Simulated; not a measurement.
Fl, 114 electrons, occupied as [Rn] 5f14 6d10 7s2 7p2 (a chosen configuration; the ground configuration is not known). Calculated with a radial shooting solver on a logarithmic mesh with Libxc functionals: non-relativistic Kohn-Sham, PBE, spin-unpolarised, spherical densities, point nucleus; relativity is left out, which matters for an element this heavy.

Normalised radial functions P(r) = r R(r), r in bohr:

| r | 5f | 6p | 7p |
|---|---|---|---|
| 0.0008416 | 0.0000 | 0.0012 | 0.0003 |
| 0.001168 | 0.0000 | 0.0023 | 0.0006 |
| 0.001609 | 0.0000 | 0.0043 | 0.0012 |
| 0.002233 | 0.0000 | 0.0080 | 0.0022 |
| 0.0031 | 0.0000 | 0.0147 | 0.0040 |
| 0.00427 | 0.0000 | 0.0261 | 0.0071 |
| 0.005927 | 0.0001 | 0.0456 | 0.0124 |
| 0.008162 | 0.0002 | 0.0756 | 0.0206 |
| 0.01133 | 0.0008 | 0.1201 | 0.0327 |
| 0.01573 | 0.0028 | 0.1751 | 0.0477 |
| 0.02166 | 0.0085 | 0.2226 | 0.0606 |
| 0.03007 | 0.0252 | 0.2263 | 0.0616 |
| 0.04141 | 0.0675 | 0.1346 | 0.0366 |
| 0.05749 | 0.1665 | -0.0748 | -0.0205 |
| 0.0798 | 0.3552 | -0.2896 | -0.0789 |
| 0.1099 | 0.6150 | -0.2608 | -0.0706 |
| 0.1526 | 0.8145 | 0.1235 | 0.0344 |
| 0.2101 | 0.6625 | 0.4371 | 0.1186 |
| 0.2916 | -0.0347 | 0.0962 | 0.0226 |
| 0.4049 | -0.9603 | -0.5533 | -0.1516 |
| 0.5575 | -1.4062 | -0.3903 | -0.0906 |
| 0.774 | -1.1249 | 0.5718 | 0.1752 |
| 1.066 | -0.5647 | 1.1141 | 0.2430 |
| 1.48 | -0.1703 | 0.8248 | -0.0368 |
| 2.054 | -0.0289 | 0.3182 | -0.4049 |
| 2.829 | -0.0026 | 0.0678 | -0.5811 |
| 3.927 | -0.0001 | 0.0066 | -0.5133 |
| 5.407 | 0.0000 | 0.0003 | -0.3112 |
| 7.507 | 0.0000 | 0.0000 | -0.1261 |
| 10.42 | 0.0000 | 0.0000 | -0.0309 |

5f: eigenvalue -126.14 eV, 1 radial node at r = 0.288 bohr, <r> = 0.646 bohr, 90 % of the charge inside 0.962 bohr. 6p: eigenvalue -67.966 eV, 4 radial nodes at r = 0.0519, 0.140, 0.305, 0.644 bohr, <r> = 1.20 bohr, 90 % of the charge inside 1.70 bohr. 7p: eigenvalue -3.573 eV, 5 radial nodes at r = 0.0519, 0.140, 0.303, 0.627, 1.43 bohr, <r> = 3.69 bohr, 90 % of the charge inside 5.55 bohr.

Timing: the run behind this needed 0.14 s of wall time on one thread (processor not recorded).
